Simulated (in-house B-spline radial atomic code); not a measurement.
RPA and G0W0 for neutral nobelium, [Rn] 5f14 7s2, as one setting changes: the highest l of the empty states. Start: PBE0. A dash marks a level of low quasi-particle weight. Computed with a B-spline radial code for spherical atoms: all electrons, scalar-relativistic (spin-free one-electron X2C), finite nucleus, each spin shell either full or empty, empty states to the listed l with an (l + 1/2)⁻⁴ tail; G0W0 by contour deformation at full frequency.

Without the two-electron picture change, the correlation of inner shells comes somewhat too large for so heavy an element.

```
highest l of the empty states  RPA summed (Eh)  RPA extrapolated (Eh)  G0W0 level (eV)
                            5          -8.2235                -9.8639        7s -6.728
                            6          -8.8395                -9.8975        7s -6.711
                            7                ?                      ?                ?
                            8                ?                      ?                ?
                            9           -9.479                -9.7879        7s -6.709
                           10          -9.5499                -9.7651        7s -6.708
                           11          -9.5953                -9.7477        7s -6.708
```

**Question.** What belongs in the row for 7?

**Answer.** RPA summed (Eh): -9.1717; RPA extrapolated (Eh): -9.8506; G0W0 level (eV): 7s -6.713.

**Question.** What belongs in the row for 8?

**Answer.** RPA summed (Eh): -9.3646; RPA extrapolated (Eh): -9.8222; G0W0 level (eV): 7s -6.710.

Timing: 7 timed runs behind this took 5.1 to 10 s of wall time each (median 7.6 s), on one thread (processor not recorded).
